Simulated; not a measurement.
All-electron atom: Dy+ in [Xe] 4f11 (not the ground configuration). Method: scalar-relativistic Kohn-Sham, PBE, spin-polarised, spherical densities, finite nucleus; open shells are filled with parallel spins first (spin-orbit coupling, left out, can overturn this in heavy ions); Fermi nuclear charge, rms radius 5.2218 fm; computed with a radial shooting solver on a logarithmic mesh with Libxc functionals.

Unscreened Slater integrals over Kohn-Sham orbitals (hartree). They are taken over the spin-up orbitals.

\begin{tabular}{lr}
integral & value \\ \hline
F0(4f,4f) & 1.0375 \\
F2(4f,4f) & 0.46941 \\
F4(4f,4f) & 0.29049 \\
F6(4f,4f) & 0.20793 \\
F0(4f,5p) & 0.67679 \\
F2(4f,5p) & 0.23421 \\
G2(4f,5p) & 0.13505 \\
G4(4f,5p) & 0.10018 \\
F0(4f,5s) & 0.77348 \\
G3(4f,5s) & 0.15443 \\
F0(5p,5p) & 0.57395 \\
F2(5p,5p) & 0.30642 \\
F0(5p,5s) & 0.62141 \\
G1(5p,5s) & 0.40993 \\
F0(5s,5s) & 0.68572 \\
\end{tabular}

Derived for the open shells (J is the average intra-shell exchange parameter used in DFT+U). 4f: F4/F2 = 0.619, F6/F2 = 0.443, J = (286 F2 + 195 F4 + 250 F6)/6435 = 0.03774 hartree.

Time and hardware: the run behind this took 0.51 s on one thread (processor not recorded).
